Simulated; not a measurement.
Results of a calculation; reference values are marked as such.
Question: All-electron atom: Fl in [Rn] 5f14 6d8 7s2 7p4 (a chosen configuration; the ground configuration is not known). Code: a radial shooting solver on a logarithmic mesh with Libxc functionals. Model: scalar-relativistic Kohn-Sham, PBE, spin-polarised, spherical densities, point nucleus; open shells are filled with parallel spins first (spin-orbit coupling, left out, can overturn this in heavy ions). Some entries of the table are withheld. Estimate them.

| orbital | occ. | eigenvalue (eV) | <r^2> (bohr^2) | <1/r> (bohr^-1) |
|---|---|---|---|---|
| 1s up | 1 | -203926.1 | 0.0001291 | 203.6 |
| 1s down | 1 | -203926.0 | 0.0001291 | 203.6 |
| 2s up | 1 | -41936.45 | 0.001877 | 47.74 |
| 2s down | 1 | -41936.34 | 0.001877 | 47.74 |
| 2p up | 3 | -30730.60 | 0.002035 | 32.16 |
| 2p down | 3 | -30730.50 | 0.002035 | 32.16 |
| 3s up | 1 | -11287.18 | 0.01232 | 16.76 |
| 3s down | 1 | -11287.13 | 0.01232 | 16.76 |
| 3p up | 3 | -8314.231 | 0.01527 | 12.60 |
| 3p down | 3 | -8314.176 | 0.01527 | 12.60 |
| 3d up | 5 | -6646.616 | 0.01310 | 11.29 |
| 3d down | 5 | -6646.531 | 0.01310 | 11.29 |
| 4s up | 1 | -3261.464 | 0.05511 | 7.270 |
| 4s down | 1 | -3261.361 | 0.05511 | 7.270 |
| 4p up | 3 | -2304.001 | 0.07160 | 5.740 |
| 4p down | 3 | -2303.911 | 0.07160 | 5.740 |
| 4d up | 5 | -1670.108 | 0.07734 | 5.121 |
| 4d down | 5 | -1670.002 | 0.07734 | 5.121 |
| 4f up | 7 | -1090.597 | 0.06958 | 4.754 |
| 4f down | 7 | -1090.495 | 0.06958 | 4.754 |
| 5s up | 1 | -870.1578 | 0.2112 | 3.437 |
| 5s down | 1 | -869.9299 | 0.2113 | 3.437 |
| 5p up | 3 | -551.2428 | 0.2899 | 2.749 |
| 5p down | 3 | -551.0433 | 0.2899 | 2.749 |
| 5d up | 5 | -318.8269 | 0.3702 | 2.351 |
| 5d down | 5 | -318.6254 | 0.3700 | 2.351 |
| 6s up | 1 | -173.9821 | 0.8544 | 1.579 |
| 6s down | 1 | -173.2902 | 0.8512 | 1.583 |
| 5f up | 7 | -107.3060 | 0.5233 | 1.925 |
| 5f down | 7 | -106.9786 | 0.5213 | 1.928 |
| 6p up | 3 | -86.0773 | 1.347 | 1.203 |
| 6p down | 3 | -84.8726 | 1.340 | 1.207 |
| 6d up | 5 | -24.2540 | 2.508 | 0.8704 |
| 6d down | 3 | -22.7075 | 2.499 | 0.8730 |
| 7s up | 1 | -20.7244 | (1) | (2) |
| 7s down | 1 | -19.1402 | (3) | (4) |
| 7p up | 3 | -5.6148 | (5) | 0.4061 |
| 7p down | 1 | -4.2880 | (6) | 0.3932 |

Answer: 
(1) 7s up <r^2> (bohr^2): 4.666
(2) 7s up <1/r> (bohr^-1): 0.6320
(3) 7s down <r^2> (bohr^2): 4.685
(4) 7s down <1/r> (bohr^-1): 0.6313
(5) 7p up <r^2> (bohr^2): 10.92
(6) 7p down <r^2> (bohr^2): 11.91

Time and hardware: the run behind this took 0.41 s (wall time) on one thread (processor not recorded).
